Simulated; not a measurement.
PBE against PBE0 for Al2H4O2 (SMILES [OH][AlH][O][AlH2]), multiplicity 1. Each level is taken at its own relaxed geometries (where no basis is named, def2-TZVP; correlated levels with the program's default frozen cores; DFT functionals carry a dispersion term only where D3 is named).

The structure compared is the lowest at PBE0 among those that both levels reach and that pass the checks made (modes over 15 cm⁻¹, clear bonding, no singlet with degenerate open orbitals and, where defined, T1 under 0.022 for singlets or 0.03 for open shells and <S²> within 0.1 of the pure value). Its geometry at PBE0:

```xyz
8

O     -2.4854    -0.0752     0.6440
Al    -0.9963    -0.8611     0.4825
O      0.3735    -0.0635    -0.0777
Al     1.8036     0.6325    -0.6236
H     -2.6378     0.8439     0.4333
H     -0.9426    -2.3780     0.8799
H      2.1176     0.5952    -2.1740
H      2.7674     1.3061     0.4355
```
Charge 0, spin multiplicity 1.

```tsv
quantity	PBE	PBE0	MP2	PBE − PBE0
mean Al–H bond (Å)	1.587	1.578	1.571	+0.009
mean O–Al bond (Å)	1.702	1.685	1.695	+0.017
mean O–H bond (Å)	0.967	0.955	0.960	+0.012
highest mode (cm⁻¹)	3801	3966	3921	-166
harmonic zero-point energy (kcal/mol)	23.41	24.21	24.49	-0.80
```

The ab initio and DFT runs are restricted. MP2 started from a stationary point reached with PBE/def2-TZVP. Only some starts were tried; other isomers or loose complexes may lie lower. Modes are matched by rank, not by symmetry. 

PBE0 is itself an approximate functional, so these are differences between two approximations. Differences are taken before rounding.
Bonds are judged by distance (1.2 times the sum of covalent radii, 1.32 for bridging hydrogen, 1.5 where pieces are held stiffly; atoms across a flat four-ring of two O, N, S or halogen bridges, and doubly bridged s-block atoms, are not joined).
